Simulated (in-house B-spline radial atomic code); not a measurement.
Configurations of U⁶⁺, with energies counted from [Xe] 4f14 5d10 6s2 6p6. Level of theory: Dirac-Hartree-Fock, average of configuration, Fermi nucleus of rms radius 5.8571 fm; calculated with a radial B-spline atomic code at the basis-set limit. Energies include first-order Breit, QED and recoil terms.

Occupations are held fixed; configurations that lie above the ionisation limit could autoionise.

```
                          configuration  E - E(ref) (eV)  highest orbital  its <r> (bohr)
             [Xe] 4f14 5d10 6s1 6p6 7p1           79.128            7p3/2           3.233
             [Xe] 4f14 5d10 6s2 6p5 8g1           81.519            8g7/2           11.51
            [Xe] 4f14 5d10 6s1 6p6 10d1           112.39           10d5/2           11.71
            [Xe] 4f14 5d10 6s1 6p6 10g1           117.32           10g7/2           18.95
              [Xe] 4f14 5d9 6s2 6p6 7p1           137.76            7p3/2            3.21
              [Xe] 4f14 5d9 6s2 6p6 9f1           170.91            9f7/2           10.75
[Kr] 4d10 4f14 5s2 5p5 5d10 6s2 6p6 6f1            272.9            6f7/2           3.136
[Kr] 4d10 4f14 5s2 5p5 5d10 6s2 6p6 9s1           287.78            9s1/2           6.679
[Kr] 4d10 4f14 5s2 5p5 5d10 6s2 6p6 7g1           294.98            7g7/2           8.302
             [Xe] 4f13 5d10 6s2 6p6 8p1            443.7            8p3/2           5.122
            [Xe] 4f13 5d10 6s2 6p6 10d1           459.93           10d5/2           11.63
 [Kr] 4d9 4f14 5s2 5p6 5d10 6s2 6p6 7p1           801.11            7p3/2           3.195
 [Kr] 4d9 4f14 5s2 5p6 5d10 6s2 6p6 6g1           827.34            6g7/2           5.683
```

(1) Order these further configurations by energy, lowest first.
A. [Xe] 4f13 5d10 6s2 6p6 10p1
B. [Kr] 4d10 4f14 5s2 5p5 5d10 6s2 6p6 8f1
C. [Xe] 4f14 5d10 6s1 6p6 8d1
D. [Xe] 4f13 5d10 6s2 6p6 7g1
E. [Xe] 4f14 5d10 6s1 6p6 9d1

(2) How far above the reference does [Xe] 4f14 5d10 6s2 6p5 6g1 lie?

(3) How far above the reference does [Kr] 4d10 4f14 5s2 5p5 5d10 6s2 6p6 7s1 lie?

(4) How far above the reference does [Xe] 4f14 5d10 5g1 6s1 6p6 lie?

(5) One of these lies 464.9 eV from the reference. Which?
A. [Kr] 4d10 4f14 5s2 5p5 5d10 5g1 6s2 6p6
B. [Xe] 4f13 5d10 6s2 6p6 10g1
C. [Xe] 4f13 5d10 6s2 6p6 6g1
D. [Xe] 4f14 5d10 6s2 6p5 9s1

Answers

(1) C (101.91 eV), E (108.39 eV), B (292.7 eV), D (457.53 eV), A (457.87 eV).

(2) 73.035 eV; its least bound orbital is 6g7/2 with <r> = 5.76 bohr.

(3) 254.6 eV; its least bound orbital is 7s1/2 with <r> = 2.701 bohr.

(4) 96.559 eV; its least bound orbital is 5g7/2 with <r> = 3.556 bohr.

(5) B.

Timing: 27 timed runs behind this took 1.3 to 2.2 s of wall time each (median 1.7 s), on one thread (processor not recorded).
